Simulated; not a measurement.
Starting geometry of a relaxation: C3H5Ga (intended: SMILES [GaH2][CH]1C=C1), positions of Ga1 and C3 exchanged.

```xyz
9

Ga    -1.1974    -0.4347    -0.3629
C     -0.2505    -0.0684     0.7297
C      1.6784    -0.2182     0.3634
C     -1.0367     0.8663    -0.1290
H      2.3424     1.0883    -0.4681
H      2.0120    -1.5420    -0.6151
H     -0.6452    -0.3338     1.7273
H     -1.6320    -1.2776    -0.8906
H     -1.2710     1.9201    -0.3547
```
Charge 0, spin multiplicity 1.

Calculation: B3LYP (VWN5)/def2-TZVP, restricted.

After 22 energy evaluations the energy has fallen by 569.7 kcal/mol and it rearranges, SMILES C1=[CH][GaH][CH2]1. Against the start: No longer counted as bonds: Ga1–C2 (1.49 → 2.38 Å). Newly counted as bonds: Ga1–C3 (2.97 → 2.04 Å), C2–C3 (1.97 → 1.52 Å), C3–H5 (1.69 → 1.09 Å), C3–H6 (1.68 → 1.09 Å). The end point (Cs): minimum.

Final geometry:
Bonds (Å): Ga1–C3 2.036, Ga1–C4 1.968, Ga1–H8 1.567, C2–C3 1.520, C2–C4 1.347, C2–H7 1.093, C3–H5 1.093, C3–H6 1.093, C4–H9 1.084; angles (°): C3–Ga1–C4 73.6, C3–Ga1–H8 143.6, C4–Ga1–H8 142.8, C3–C2–C4 113.5, C3–C2–H7 121.8, C4–C2–H7 124.6, Ga1–C3–C2 82.9, Ga1–C3–H5 118.3, Ga1–C3–H6 118.3, C2–C3–H5 114.0, C2–C3–H6 114.0, H5–C3–H6 107.7, Ga1–C4–C2 90.0, Ga1–C4–H9 145.5, C2–C4–H9 124.6.

The intended structure (SMILES [GaH2][CH]1C=C1) lies 38.9 kcal/mol higher at this level. Bonds are judged by distance (1.2 times the sum of covalent radii, 1.32 for bridging hydrogen, 1.5 where pieces are held stiffly; atoms across a flat four-ring of two O, N, S or halogen bridges, and doubly bridged s-block atoms, are not joined).

The first relaxation and Hessian took roughly 10 core-minutes.
